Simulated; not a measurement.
Values are calculated unless marked as measured or tabulated.
Ra3+, configuration [Hg] 6p4.5 7p0.5 (fractional occupations, a model configuration).

Level of theory: scalar-relativistic Kohn-Sham, LDA (Slater exchange, Perdew-Wang correlation), spin-polarised, spherical densities, point nucleus; open shells are filled with parallel spins first (spin-orbit coupling, left out, can overturn this in heavy ions) (a radial shooting solver on a logarithmic mesh with Libxc functionals).

Energy parts (eV):
total: -679175.87
kinetic: 785630.40
electron-nucleus: -1706768.00
Hartree: 253463.95
exchange-correlation: -11502.22

Orbitals (lengths in bohr, moments of r in powers of bohr):
[
 {"orbital": "1s up", "occ.": "1", "eigenvalue (eV)": "-104193.2", "<r^4>": "2.471e-07", "<1/r>": "113.7", "<r>": "0.01456"},
 {"orbital": "1s down", "occ.": "1", "eigenvalue (eV)": "-104193.2", "<r^4>": "2.471e-07", "<1/r>": "113.7", "<r>": "0.01456"},
 {"orbital": "2s up", "occ.": "1", "eigenvalue (eV)": "-19172.26", "<r^4>": "0.00003458", "<1/r>": "26.75", "<r>": "0.06119"},
 {"orbital": "2s down", "occ.": "1", "eigenvalue (eV)": "-19172.22", "<r^4>": "0.00003458", "<1/r>": "26.75", "<r>": "0.06119"},
 {"orbital": "2p up", "occ.": "3", "eigenvalue (eV)": "-16157.32", "<r^4>": "0.00003026", "<1/r>": "22.82", "<r>": "0.05641"},
 {"orbital": "2p down", "occ.": "3", "eigenvalue (eV)": "-16157.27", "<r^4>": "0.00003026", "<1/r>": "22.82", "<r>": "0.05641"},
 {"orbital": "3s up", "occ.": "1", "eigenvalue (eV)": "-4776.270", "<r^4>": "0.001227", "<1/r>": "9.887", "<r>": "0.1579"},
 {"orbital": "3s down", "occ.": "1", "eigenvalue (eV)": "-4776.232", "<r^4>": "0.001227", "<1/r>": "9.887", "<r>": "0.1579"},
 {"orbital": "3p up", "occ.": "3", "eigenvalue (eV)": "-3929.810", "<r^4>": "0.001422", "<1/r>": "8.769", "<r>": "0.1612"},
 {"orbital": "3p down", "occ.": "3", "eigenvalue (eV)": "-3929.769", "<r^4>": "0.001422", "<1/r>": "8.769", "<r>": "0.1612"},
 {"orbital": "3d up", "occ.": "5", "eigenvalue (eV)": "-3145.650", "<r^4>": "0.001093", "<1/r>": "8.179", "<r>": "0.1463"},
 {"orbital": "3d down", "occ.": "5", "eigenvalue (eV)": "-3145.611", "<r^4>": "0.001093", "<1/r>": "8.179", "<r>": "0.1463"},
 {"orbital": "4s up", "occ.": "1", "eigenvalue (eV)": "-1191.851", "<r^4>": "0.02555", "<1/r>": "4.297", "<r>": "0.3440"},
 {"orbital": "4s down", "occ.": "1", "eigenvalue (eV)": "-1191.792", "<r^4>": "0.02555", "<1/r>": "4.297", "<r>": "0.3440"},
 {"orbital": "4p up", "occ.": "3", "eigenvalue (eV)": "-914.9633", "<r^4>": "0.03497", "<1/r>": "3.814", "<r>": "0.3690"},
 {"orbital": "4p down", "occ.": "3", "eigenvalue (eV)": "-914.9003", "<r^4>": "0.03496", "<1/r>": "3.814", "<r>": "0.3690"},
 {"orbital": "4d up", "occ.": "5", "eigenvalue (eV)": "-619.7905", "<r^4>": "0.04492", "<1/r>": "3.443", "<r>": "0.3844"},
 {"orbital": "4d down", "occ.": "5", "eigenvalue (eV)": "-619.7221", "<r^4>": "0.04491", "<1/r>": "3.443", "<r>": "0.3844"},
 {"orbital": "4f up", "occ.": "7", "eigenvalue (eV)": "-300.5258", "<r^4>": "0.05758", "<1/r>": "3.087", "<r>": "0.3877"},
 {"orbital": "4f down", "occ.": "7", "eigenvalue (eV)": "-300.4538", "<r^4>": "0.05755", "<1/r>": "3.087", "<r>": "0.3877"},
 {"orbital": "5s up", "occ.": "1", "eigenvalue (eV)": "-270.1376", "<r^4>": "0.5031", "<1/r>": "1.897", "<r>": "0.7307"},
 {"orbital": "5s down", "occ.": "1", "eigenvalue (eV)": "-269.9858", "<r^4>": "0.5026", "<1/r>": "1.898", "<r>": "0.7306"},
 {"orbital": "5p up", "occ.": "3", "eigenvalue (eV)": "-187.1251", "<r^4>": "0.8427", "<1/r>": "1.637", "<r>": "0.8249"},
 {"orbital": "5p down", "occ.": "3", "eigenvalue (eV)": "-186.9541", "<r^4>": "0.8398", "<1/r>": "1.638", "<r>": "0.8245"},
 {"orbital": "5d up", "occ.": "5", "eigenvalue (eV)": "-96.6494", "<r^4>": "1.945", "<1/r>": "1.325", "<r>": "0.9937"},
 {"orbital": "5d down", "occ.": "5", "eigenvalue (eV)": "-96.3605", "<r^4>": "1.920", "<1/r>": "1.328", "<r>": "0.9913"},
 {"orbital": "6s up", "occ.": "1", "eigenvalue (eV)": "-61.5719", "<r^4>": "12.58", "<1/r>": "0.7988", "<r>": "1.635"},
 {"orbital": "6s down", "occ.": "1", "eigenvalue (eV)": "-60.6114", "<r^4>": "12.50", "<1/r>": "0.8019", "<r>": "1.631"},
 {"orbital": "6p up", "occ.": "3", "eigenvalue (eV)": "-41.8641", "<r^4>": "27.21", "<1/r>": "0.6514", "<r>": "1.971"},
 {"orbital": "6p down", "occ.": "1.5", "eigenvalue (eV)": "-40.8046", "<r^4>": "27.42", "<1/r>": "0.6515", "<r>": "1.973"},
 {"orbital": "6d up", "occ.": "0", "eigenvalue (eV)": "-22.2775", "<r^4>": "111.2", "<1/r>": "0.4572", "<r>": "2.769"},
 {"orbital": "6d down", "occ.": "0", "eigenvalue (eV)": "-21.3574", "<r^4>": "115.6", "<1/r>": "0.4526", "<r>": "2.792"},
 {"orbital": "7s up", "occ.": "0", "eigenvalue (eV)": "-21.5606", "<r^4>": "259.2", "<1/r>": "0.3634", "<r>": "3.519"},
 {"orbital": "7s down", "occ.": "0", "eigenvalue (eV)": "-20.8297", "<r^4>": "266.5", "<1/r>": "0.3612", "<r>": "3.538"},
 {"orbital": "7p up", "occ.": "0.5", "eigenvalue (eV)": "-16.3421", "<r^4>": "545.0", "<1/r>": "0.3003", "<r>": "4.245"},
 {"orbital": "7p down", "occ.": "0", "eigenvalue (eV)": "-15.6854", "<r^4>": "578.1", "<1/r>": "0.2967", "<r>": "4.299"}
]

The highest occupied level is 7p up at -16.342 eV. The configuration is held as typed, so some empty levels lie below it. The density falls to 0.001 e/bohr^3 at r = 4.19 bohr. Spin moment in Bohr magnetons: 2.

Run time: the run behind this needed 0.46 s of wall time on one thread (processor not recorded).
